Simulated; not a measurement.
Reactions of BrF3Ti, SMILES `[F][Ti]([F])([F])[Br]`.

Isolated molecules relaxed with PBE0-D4/def2-TZVP; ΔE leaves out vibrations. CBS: MP2 limit from def2 TZ/QZ plus the TZ coupled-cluster correction, frozen cores. This one scheme is used for every species. def2 core potentials past Kr. For Br, Cd, Ti outer-core shells are correlated without core-valence functions, which leaves a few kJ/mol of doubt a bond. Scalar relativity is left out up to krypton. Each species was taken in one conformer, which may not be the lowest.

Problem. Order these by ΔE at CCSD(T)/CBS, lowest first. (Estimate.)
A. `[F][Ti]([F])([F])[Br]` + `[OH][Cd][OH]` → `[OH][Ti]([F])([F])[F]` + `[OH][Cd][Br]`
B. `[F][Ti]([F])([F])[Br]` + `CCB(O)S` → `[F][Ti]([F])([F])[SH]` + `CCB(O)Br`
C. `[F][Ti]([F])([F])[Br]` + `OCC(F)(F)F` → `FC(F)(F)C[O][Ti]([F])([F])[F]` + HBr
D. `[F][Ti]([F])([F])[Br]` + HCl → `[F][Ti]([F])([F])[Cl]` + HBr
E. `[F][Ti]([F])([F])[Br]` + `FC(F)(F)COBCl` → `FC(F)(F)C[O][Ti]([F])([F])[F]` + `ClBBr`
F. `[F][Ti]([F])([F])[Br]` + `CCO` → `CC[O][Ti]([F])([F])[F]` + HBr
G. `[F][Ti]([F])([F])[Br]` + H₂O → `[OH][Ti]([F])([F])[Br]` + H–F
H. `[F][Ti]([F])([F])[Br]` + H₂O → `[OH][Ti]([F])([F])[F]` + HBr

Solution. A (-122.1 kJ/mol), F (-6.5 kJ/mol), D (+2.0 kJ/mol), C (+11.3 kJ/mol), H (+21.3 kJ/mol), G (+30.7 kJ/mol), B (+44.1 kJ/mol), E (+65.1 kJ/mol).

Largest T1 diagnostic: 0.025, for `[F][Ti]([F])([F])[SH]`.

Wall times of runs on species here: PBE0-D4/def2-TZVP vibrational analysis (18 runs), 0.8 s to 3 min each. They ran on 2 to 4 threads of various AMD EPYC, Arm Neoverse and Intel Xeon processors (where recorded), plus one NVIDIA H100 GPU for 2 of the runs. Some shared hosts and GPUs; development build.
